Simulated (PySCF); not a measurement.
Worked example: oscillator strength and radiative lifetime

Al(H)2(F)(HNMe2) (C2H9AlFN), SMILES CNC.[F][AlH2] (of its parts, which are bonded in the computed structure), neutral, multiplicity 1.

Coordinates come from a PBE0-D3(BJ)/def2-SVP optimisation.

TDA-B3LYP/def2-SVPD in PySCF puts the first singlet state with f over 0.02 at 7.63 eV (vertical), with the transition dipole (-0.211, -0.243, 0.111) in atomic units.

**Question.** Find the oscillator strength, the wavelength and the radiative lifetime that this transition would have in vacuum if emission retraced absorption.

**Answer.** 
|μ|² = 0.1159 au, so |μ| = 0.87 D. ΔE = 7.63/27.211 = 0.2804 hartree. f = (2/3) ΔE |μ|² = 0.022 (the program prints 0.022).
λ = 1239.84/7.63 = 162 nm; ν = 61540 cm⁻¹.
Einstein's coefficient A = 0.6670 ν² f s⁻¹ (ν in cm⁻¹) = 5.5e7 s⁻¹, so τ = 1/A = 18 ns. This state is S5; the lower singlets have f = 0.017, 0.005, 0.008, 0.009. The figure is the radiative limit of this one transition; relaxation, internal conversion, crossing to triplets and a medium change what is measured.
